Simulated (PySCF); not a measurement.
# Correlation energy of Rn⁵⁰⁺ (radon, charge +50)

Starting occupation: [Kr]. Computed with PySCF 2.14 in an even-tempered Gaussian basis (18 s from 3.2 bohr⁻², ratio 2.6; 16 p from 4.1 bohr⁻², ratio 2.6; 11 d from 4.1 bohr⁻², ratio 2.6; 5 f from 4.2 bohr⁻², ratio 2.8), with X2C-1e with screened-nucleus spin-orbit coupling, Gaussian nucleus. Frozen: [Ar] 3d10; 8 electrons correlated; the 114 highest virtual spinors left out.

MP2 pair energies summed by pair of shells (mhartree):

```csv
pair,energy,share (%)
4p3/2-4p3/2,-132.58,40.5
4p1/2-4p3/2,-107.94,32.9
4p3/2-4s1/2,-31.99,9.8
4p1/2-4p1/2,-27.57,8.4
4p1/2-4s1/2,-16.15,4.9
4s1/2-4s1/2,-11.52,3.5
```

Total MP2 correlation energy: -327.75 mhartree.

The virtual space was cut to 74 spinors, which keep -323.85 of the -327.75 mhartree of MP2 correlation.

| level | correlation energy (mhartree) |
| --- | --- |
| CCSD | -343.28 |
| (T) | -1.80 |
| CCSD(T) | -345.08 |

Diagnostics: T1 = 0.00012, largest double amplitude 0.031.

Cost of the coupled-cluster step: 110 s of wall time on 1 thread of Neoverse-V1 (shared host), for 8 occupied and 74 virtual spinors.

Iterations:

```
Init t2, MP2 energy = -0.323846398264778
CCSD nocc = 8, nmo = 82
Init t2, MP2 energy = -0.323846398264778
Init E_corr(GCCSD) = -0.323846398264778
cycle = 1  E_corr(GCCSD) = -0.341279897639823  dE = -0.0174334994  norm(t1,t2) = 0.00770789
cycle = 2  E_corr(GCCSD) = -0.343005664990896  dE = -0.00172576735  norm(t1,t2) = 0.00125903
cycle = 3  E_corr(GCCSD) = -0.343293771980576  dE = -0.00028810699  norm(t1,t2) = 0.000275847
cycle = 4  E_corr(GCCSD) = -0.343281924576374  dE = 1.18474042e-05  norm(t1,t2) = 1.84527e-05
cycle = 5  E_corr(GCCSD) = -0.343282206841758  dE = -2.82265383e-07  norm(t1,t2) = 1.38455e-06
cycle = 6  E_corr(GCCSD) = -0.343282208018754  dE = -1.17699678e-09  norm(t1,t2) = 8.48219e-08
GCCSD converged
E(GCCSD) = -21774.71920472503  E_corr = -0.3432822080187544
```

At this charge the one-electron X2C treatment keeps the bare 1/r₁₂, with no two-electron picture change or Breit term. The effect here is smaller than on the frozen 1s shell.
